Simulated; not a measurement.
The numbers below are computed, except where a source is named.
Rf+, configuration [Rn] 5f14 6d1 7s2 (the NIST ground configuration). Level of theory: scalar-relativistic Kohn-Sham, r2SCAN, spin-polarised, spherical densities, finite nucleus; open shells are filled with parallel spins first (spin-orbit coupling, left out, can overturn this in heavy ions); meta-GGA in the generalised Kohn-Sham scheme; Fermi nuclear charge, rms radius 5.95 fm (estimated from 0.836 A^(1/3) + 0.57 fm) (a radial shooting solver on a logarithmic mesh with Libxc functionals).

Local quantities along the radius. ELF = 1/(1 + alpha^2) is the electron localisation function; alpha = (tau - tau_W)/tau_unif compares the Pauli kinetic energy density with that of the uniform gas (summed over spins). tau is taken from the large components.

```
   r/bohr * ELF (the largest magnitude, 1, reaches the edge; | marks zero)
 0.001061 |                                                      *
 0.001462 |                                                      *
 0.001997 |                                                      *
  0.00275 |                                                      *
 0.003756 |                                                      *
 0.005132 |                                                     *
 0.007067 |                                                  *
 0.009655 |                                      *
  0.01319 |                     *
  0.01816 |                   *
  0.02482 |                                 *
   0.0339 |                                        *
  0.04669 |                              *
  0.06378 |                  *
  0.08784 |                                 *
     0.12 |                                   *
   0.1639 |                 *
   0.2258 |                                 *
   0.3084 |                                  *
   0.4214 |               *
   0.5803 |                                 *
   0.7927 |                             *
    1.083 |                         *
    1.491 |                          *
    2.038 |              *
    2.806 |               *
    3.833 |                              *
    5.237 |                *
    7.212 |*
```

On this mesh the ELF has minima near r = 0.015, 0.064, 0.16, 0.42, 1.1, 2.4 bohr, which separate the shells, and maxima near 0.034 (0.75), 0.10 (0.70), 0.26 (0.71), 0.68 (0.63), 1.3 (0.50), 3.8 (0.56).

Self-consistent cycle (total energy in hartree, residual of the potential): 1: -38448.44202, 2e+01; 2: -38462.98772, 9e+00; 3: -38465.31982, 2e+00; 4: -38465.30237, 3e-01; 5: -38465.37638, 3e-01; 6: -38465.42148, 2e-02; 7: -38465.42393, 5e-03; 8: -38465.42387, 4e-04; 9: -38465.42388, 4e-05; 10: -38465.42388, 2e-05; 11: -38465.42388, 4e-06.

The run behind this took 0.37 s of wall time on one thread (processor not recorded).
